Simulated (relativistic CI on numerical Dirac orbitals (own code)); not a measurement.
Calculated levels, Lr XXX

These numbers are calculated, not measured: Dirac-Coulomb-Breit CI, separate exchange-only KLI orbitals for each configuration, a model potential for QED, unscaled Slater integrals (own radial code, finite nucleus).

CI space (outside the closed core [Kr] 4d10 4f14): 5s2 5p6 5d6, 5s2 5p6 5d5 5f, 5s2 5p5 5d7, 5s2 5p6 5d5 6s, 5s2 5p6 5d5 5g, 5s2 5p5 5d6 5f, 5s 5p6 5d7, 5s2 5p6 5d5 6p, 5s2 5p6 5d4 5f 6s, 5s2 5p5 5d6 5g, 5s 5p6 5d6 5f, 5s2 5p6 5d4 6s 6p, 5s2 5p6 5d5 7s, 5s 5p6 5d6 6s, 5p6 5d7 6p, 5s2 5p6 5d4 6s2, 5s2 5p6 5d3 5f 6s2, 5s2 5p6 5d3 5g 6s2, 5s2 5p5 5d4 5f 6s2, 5p6 5d8, 5p5 5d9, 5p5 5d8 5f. Double excitations out of closed p, d and f shells are left out; levels of such configurations are missing from the list, as are those of other unlisted configurations, and high levels can miss mixing partners. These lack a partner that the ground configuration has and come out too high: 5s2 5p5 5d6 5g.

The lowest level is 5s2 5p6 5d6 3F_4, with 40 % of that term; Hund's rules for 5s2 5p6 5d6 give 5D with J = 4, of which the calculation keeps J, while another term leads.

```
No.  Configuration  Term  J  E (cm⁻¹)   %  Landé g  Lifetime (s)
  1    5s2 5p6 5d6    3F  4         0  40    1.242              
  2    5s2 5p6 5d6    3P  2     18380  38    1.261      1.44e+02
  3    5s2 5p6 5d6    3P  0     65625  55               3.50e-01
  4    5s2 5p6 5d6    5D  3    159579  60    1.349      9.61e-06
  5    5s2 5p6 5d6    5D  4    162846  45    1.185      1.05e-05
  6    5s2 5p6 5d6    5D  1    172370  45    1.258      8.44e-06
  7    5s2 5p6 5d6    3G  5    182136  61    1.132      4.62e-05
  8    5s2 5p6 5d6    3H  6    183057  65    1.106      5.68e-02
  9    5s2 5p6 5d6    3F  2    199234  48    0.986      1.57e-05
 10    5s2 5p6 5d6    3D  3    202648  31    1.060      2.34e-05
 11    5s2 5p6 5d6    3P  0    221660  63               3.44e-04
 12    5s2 5p6 5d6    3P  1    233869  67    1.242      2.17e-05
 13    5s2 5p6 5d6    1G  4    236500  44    1.052      2.78e-04
 14    5s2 5p6 5d6    3D  2    237287  30    1.133      6.83e-05
 15    5s2 5p6 5d6    3F  3    239862  57    1.067      3.14e-05
 16    5s2 5p6 5d6    5D  2    335971  63    1.440      4.28e-06
 17    5s2 5p6 5d6    5D  0    344162  63               3.86e-06
 18    5s2 5p6 5d6    3H  4    350998  41    1.106      5.29e-06
 19    5s2 5p6 5d6    5D  3    356715  31    1.203      5.71e-06
 20    5s2 5p6 5d6    3H  5    360723  61    1.095      9.30e-06
 21    5s2 5p6 5d6    1I  6    369735  65    1.055      1.52e-05
 22    5s2 5p6 5d6    3F  3    375854  43    0.985      8.34e-06
 23    5s2 5p6 5d6    3D  1    379873  50    0.993      6.75e-06
 24    5s2 5p6 5d6    1G  4    387109  51    1.046      1.05e-05
 25    5s2 5p6 5d6    3F  2    389839  34    1.049      9.35e-06
 26    5s2 5p6 5d6    3F  2    420159  64    0.906      5.76e-06
 27    5s2 5p6 5d6    3F  4    427695  62    1.164      9.14e-06
 28    5s2 5p6 5d6    1D  2    468338  76    1.022      9.83e-06
 29    5s2 5p6 5d6    1S  0    511833  78               6.69e-06
 30    5s2 5p6 5d6    3P  1    531469  61    1.498      2.47e-06
```

Energies count from the lowest computed level; lifetimes are radiative, by E1, M1, E2, M2, E3 decay to levels of this space only.

The mean weight of the leading LS term, summed over parents, in these 30 levels is 53 %, and that of the leading jj configuration (from the same eigenvectors) 97 %, so jj coupling describes them better and the LS labels are nominal.

At this charge energies of transitions that change n are usually good to better than 1 %, and those within a shell (Δn = 0) to a few per cent. Terms inside the open d or f shell come out 10 to 20 % too wide with unscaled integrals.

LS names give the leading component of a level, which can be under half, so a name can repeat, a term be missing and a line seem to break the LS rules.

The calculation behind this took 19 s (wall time) on one thread of Arm Neoverse V1. The host was shared with other jobs.
